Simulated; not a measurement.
Reaction (ligand exchange at the Al–C bond): `BN([SiH3])[CH2][AlH2]` + `F/C=C\S` → `F/C=C/[S][AlH2]` + `BN(C)[SiH3]`

Computed with an electronic-structure code on PBE0-D4/def2-TZVP structures; ΔE is electronic, products minus reactants. CCSD(T)/CBS is the MP2 limit (def2-TZVPP, def2-QZVPP) plus CCSD(T) − MP2 in def2-TZVPP, frozen cores. Double bonds are as drawn, so ΔE can hold a change between cis and trans. DFT in def2-TZVPP. One conformer a species, not always the lowest. Close contacts that the SMILES don't draw, and that count in the energies: H···Al 1.95 Å in `BN([SiH3])[CH2][AlH2]`.

```
             level  ΔE (eV)
           PBE0-D4    -1.01
           ωB97X-V    -0.99
           ωB97M-V    -1.00
     HF/def2-TZVPP    -1.05
SCS-MP2/def2-TZVPP    -1.02
CCSD(T)/def2-TZVPP    -0.98
     HF/def2-QZVPP    -1.04
    MP2/def2-QZVPP    -1.07
```

Task: What does CCSD(T)/CBS give? (An estimate is asked.)

Result: Computed: -0.98 eV. The listed levels differ from it by -0.03, -0.01, -0.02, -0.07, -0.04, 0.00, -0.06, -0.09 eV.

Largest T1 diagnostic among the species: 0.013.

From PBE to PBE0 (25 % exact exchange), in def2-TZVPP and without D4, ΔE moves by −0.05 eV.

CCSD(T)/CBS has its own doubt, a few kJ/mol and more with outer-core shells, so smaller differences from it don't rank the levels.

Wall times of runs on species here (7 to 14 atoms): PBE0-D4/def2-TZVPP single point (4 runs), 1.9 to 5.5 s each; CCSD(T)/def2-TZVPP single point (4 runs), 35 s to 17 min each. They ran on 2 to 4 threads of Arm Neoverse V1 or Arm Neoverse V2 (where recorded). Some hosts were shared with other jobs. The program was a development build.
